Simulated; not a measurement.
PBE exchange is replaced step by step with exact exchange (0 % is PBE, 25 % PBE0; no dispersion term), basis def2-SVPD. System: [TcO(CH3)4]- (C₄H₁₂OTc⁻). Charge -1, multiplicity 1. Geometry: PBE-D4/def2-SVPD, each spin state at its own.

Geometry of the singlet:

```xyz
18

Tc   -0.2933    0.1821    0.6898
O    -0.9321    0.5788    2.1920
C    -0.9458   -1.7215   -0.0264
H    -0.8548   -2.4765    0.7860
H    -0.2640   -2.0559   -0.8401
H    -1.9831   -1.7398   -0.4312
C     1.5601   -0.8723    0.8150
H     2.0719   -0.8242   -0.1722
H     1.4703   -1.9471    1.0926
H     2.2321   -0.3605    1.5393
C     0.9995    1.6882   -0.0996
H     2.0155    1.7196    0.3552
H     0.5180    2.6857    0.0072
H     1.1278    1.5197   -1.1922
C    -1.5065    0.8392   -0.9409
H    -1.4373    1.9271   -1.1686
H    -2.5688    0.5713   -0.7459
H    -1.2096    0.2861   -1.8600
```

In the def2 sets Tc takes a core potential; there is no spin–orbit coupling. At PBE with 10 % exact exchange/def2-SVPD the highest occupied level of the charge -1 singlet lies above zero (up to 0.30 eV). By energy differences its removal costs 2.04 eV (vertical, to the charge 0 doublet, at PBE0-D4/def2-TZVPD), and other spins of that charge weren't run. At PBE with 10 % exact exchange/def2-SVPD, PBE with 15 % exact exchange/def2-SVPD the highest occupied level of the charge -1 triplet lies above zero (up to 0.87 eV). It is a level of α spin, whose loss leaves a doublet; that state wasn't run at this geometry and level. The electron is either unbound and held by the finite basis, or the level is raised by self-interaction error.

```json
{"exact exchange (%)": "10", "HOMO (eV)": "0.30", "LUMO (eV)": "3.42", "gap (eV)": "3.12", "triplet − singlet (kJ/mol)": "117.8"}
{"exact exchange (%)": "15", "HOMO (eV)": "-0.01", "LUMO (eV)": "3.55", "gap (eV)": "3.56", "triplet − singlet (kJ/mol)": "115.2"}
{"exact exchange (%)": "40", "HOMO (eV)": "-1.67", "LUMO (eV)": "4.16", "gap (eV)": "5.83", "triplet − singlet (kJ/mol)": "101.9"}
```

Timing: 6 timed runs behind this (inputs of 18 atoms) took 3.3 to 8 s of wall time each (median 5.5 s), on 4 threads of Intel Xeon Platinum 8488C. Launch command: `dft run in.yaml --threads 4 --pin off --events-out ev --progress --plain --max-ram 8704MiB`. The hosts were shared, so the times are rough. The program was a development build.
